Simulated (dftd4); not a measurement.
C4H13N2Si (SMILES CC(C)(C)N[SiH2][NH]), doublet, at a GFN2-xTB geometry; D4 for tpss (dftd4).

The dftd4 input:
```
$ dftd4 mol.xyz --func tpss --charge 0 --json dftd4.json --noedisp --grad

# file mol.xyz
20

C     -1.43929946    -0.60210120    -1.25874826
C     -1.11452609     0.20299093    -0.00210525
C     -1.97587689     1.47610705     0.02691534
C     -1.42085974    -0.63418313     1.25117763
N      0.26488671     0.60490912    -0.02862849
Si     1.65063037    -0.40958775    -0.38545330
N      2.72299624    -0.15477223     0.86701315
H     -1.14453952    -0.04278405    -2.14260525
H     -0.90836043    -1.54938180    -1.25735933
H     -2.50650997    -0.80396194    -1.30865345
H     -3.03191333     1.21875563     0.02313012
H     -1.76524936     2.05933086     0.92126911
H     -1.76120123     2.08994003    -0.84471760
H     -0.80785869    -1.53149875     1.25260894
H     -2.47017268    -0.91815535     1.27051360
H     -1.19386753    -0.06451951     2.14963564
H      0.45383763     1.28877014     0.69041255
H      1.23426674    -1.81697012    -0.24123353
H      1.90490639    -0.13726150    -1.80647459
H      3.67602941     0.13412487     0.71769085
```

It wrote (shortened):

```
                    ____  _____ _____     ____  _  _
      -------------|  _ \|  ___|_   _|---|  _ \| || |------------
     |             | | | | |_    | | ___ | | | | || |_           |
     |             | |_| |  _|   | ||___|| |_| |__   _|          |
     |             |____/|_|     |_|     |____/   |_|            |
     |             ===================================           |
     |            E. Caldeweyher, S. Ehlert & S. Grimme          |
     |          Mulliken Center for Theoretical Chemistry        |
     |                    University of Bonn                     |
      -----------------------------------------------------------

Rational (Becke-Johnson) damping: tpss-D4-ATM
---------------------
  s6         1.0000
  s8         1.7660
  s9         1.0000
  a1         0.4282
  a2         4.5426
 alp        16.0000
--------------------

Dispersion energy:      -2.5062335584692E-02 Eh

Gradient norm:           1.9428604744641E-03 Eh/a0
--------------------------------------------------
     #    Z           dE/dx      dE/dy      dE/dz
--------------------------------------------------
     1    6 C    -3.580E-04 -2.646E-04 -4.832E-04
     2    6 C    -2.313E-04  4.809E-05  2.980E-06
     3    6 C    -4.373E-04  5.047E-04  2.765E-05
     4    6 C    -3.965E-04 -2.707E-04  5.165E-04
     5    7 N     1.555E-04  2.198E-04 -1.170E-04
     6   14 Si    9.783E-04 -3.037E-04 -4.038E-04
     7    7 N     6.042E-04 -5.333E-05  3.240E-04
     8    1 H    -1.029E-04 -2.813E-05 -1.883E-04
     9    1 H    -9.646E-05 -1.226E-04 -1.408E-04
    10    1 H    -1.317E-04 -8.421E-05 -1.387E-04
    11    1 H    -1.419E-04  1.236E-04  2.300E-06
    12    1 H    -9.339E-05  1.674E-04  4.245E-05
    13    1 H    -9.931E-05  1.719E-04 -3.294E-05
    14    1 H    -1.016E-04 -1.296E-04  1.674E-04
    15    1 H    -1.169E-04 -9.597E-05  1.434E-04
    16    1 H    -9.089E-05 -4.056E-05  2.047E-04
    17    1 H     9.968E-05  1.772E-04  1.340E-04
    18    1 H     2.382E-04 -3.907E-05 -1.813E-05
    19    1 H     1.600E-04 -1.292E-05 -3.202E-05
    20    1 H     1.622E-04  3.261E-05 -1.031E-05
--------------------------------------------------

Virial:
--------------------------------------------------
      component           x          y          z
--------------------------------------------------
          x       1.611E-02 -1.841E-03 -7.232E-05
          y      -1.841E-03  5.782E-03  4.081E-04
          z      -7.232E-05  4.081E-04  6.621E-03
--------------------------------------------------

[Info] Dispersion results written to 'dftd4.txt'
[Info] JSON dump of results written to 'dftd4.json'
```
